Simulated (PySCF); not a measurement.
CH9GeNSi, singlet, geometry from GFN2-xTB. Base run: PySCF with DF-R2SCAN/pcseg-0.

Input for PySCF:
```python
from pyscf import gto, scf, dft

mol = gto.Mole()
mol.atom = '''
    Si   -1.20698181    1.58575365    0.21515013
    N    -0.63131208    0.00826534   -0.20745740
    C    -1.59026088   -1.08015774   -0.17785358
    Ge    1.11715766   -0.49203245   -0.02817648
    H    -2.40516072    1.80102674   -0.60069293
    H    -1.56242501    1.70537196    1.63896376
    H    -0.11962846    2.50375062   -0.11480321
    H    -2.53205415   -0.76220232   -0.62563288
    H    -1.20414188   -1.93057013   -0.74619189
    H    -1.79812715   -1.42351763    0.84169280
    H     1.43035016   -1.01025140    1.35295848
    H     1.33247692   -1.61049763   -1.00648873
    H     1.96816052    0.69446645   -0.33093634
'''
mol.basis = 'pcseg-0'
mol.verbose = 4
mol.max_memory = 1800
mol.build()

mf = dft.RKS(mol)
mf.xc = 'r2scan'
mf = mf.density_fit(auxbasis='def2-universal-jkfit')
mf.kernel()
```

The job was repeated with other settings on one machine. Differences are taken from the largest basis of the pcseg family in the series, which isn't the basis-set limit (pcseg-2: -5.720 eV). The cheapest run took around 13 core-seconds (rough).

```
setting  basis functions  cost, times the cheapest (rough)
-------  ---------------  --------------------------------
pcseg-0               71                                 1
pcseg-1              118                                 3
pcseg-2              263                                 5
```

Problem. Which is the cheapest setting that keeps the HOMO energy within 0.1 eV of the reference?

Solution. pcseg-1, at about 3 times the cheapest cost and 50 % of the reference's; it differs by 0.048 eV.
| setting | difference in HOMO energy (eV) |
|---|---|
| pcseg-0 | 0.250 |
| pcseg-1 | 0.048 |
| pcseg-2 | reference |

Times come from a shared machine, hold the start-up and are rough.
